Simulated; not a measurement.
Born–Oppenheimer molecular dynamics of CH₁₀O₂Si (14 atoms, charge 0, multiplicity 1). It starts at the highest image of a converged band. Of that band: Neighbouring images differ by up to 1.6 eV, so the band resolves the path poorly. A vibrational analysis at the climbing image gives one clearly imaginary mode, 1185i cm⁻¹: a first-order saddle point.

These are results of an electronic-structure code, UKS B3LYP-D4/def2-SVP, not measurements.

* ensemble: NVE (velocity Verlet)
* time step: 0.5 fs
* steps asked: 200
* starting velocities drawn for: 100 K
* seed: 11245

First frame:

```xyz
14
Properties=species:S:1:pos:R:3
Si -0.557 -0.235 -0.682
H 0.945 -0.714 0.068
H -0.675 -1.643 -1.181
H -1.987 0.252 -0.971
C 0.411 0.993 -1.750
H -0.115 -0.193 1.922
O -0.951 0.082 1.080
H 1.175 -0.699 1.223
O 0.945 -0.578 2.297
H 1.406 0.612 -2.028
H 0.560 1.926 -1.179
H -0.158 1.249 -2.658
H -1.840 0.432 1.230
H 0.842 -1.484 2.628
```

Task: How far do the bonds stretch over the last three quarters of this one trajectory? (Pairs bonded in most of those frames.)

Result: 
```tsv
bond	mean (Å)	spread (Å)	shortest	longest
Si1–H3	1.490	0.018	1.46	1.52
Si1–H4	1.499	0.005	1.49	1.51
Si1–C5	1.889	0.029	1.85	1.94
Si1–O7	1.691	0.035	1.64	1.74
H2–H8	0.764	0.033	0.72	0.81
C5–H10	1.104	0.011	1.09	1.12
C5–H11	1.104	0.004	1.10	1.11
C5–H12	1.104	0.016	1.08	1.13
H6–O9	0.974	0.030	0.93	1.03
O7–H13	0.966	0.007	0.95	0.98
O9–H14	0.967	0.009	0.95	0.99
```

Mean temperature of the second half: 853 K. The conserved energy stayed within 0.14 meV per atom of its start (net change -0.00043 meV per atom), so the integration is sound. The kinetic energy rose, since the run started high on the potential surface and went downhill. It ends in pieces (CH6OSi + H2 + H2O), so much of that is their flight and rotation, not heat. A run of 0.1 ps of so small a system gives no equilibrium averages. The orbitals stay closed-shell, which can raise the energy where a bond breaks towards radicals; this wasn't checked here.

Run time: 11 min on 4 threads of Arm Neoverse N1, with other jobs on the host, peak memory 0.32 GiB.
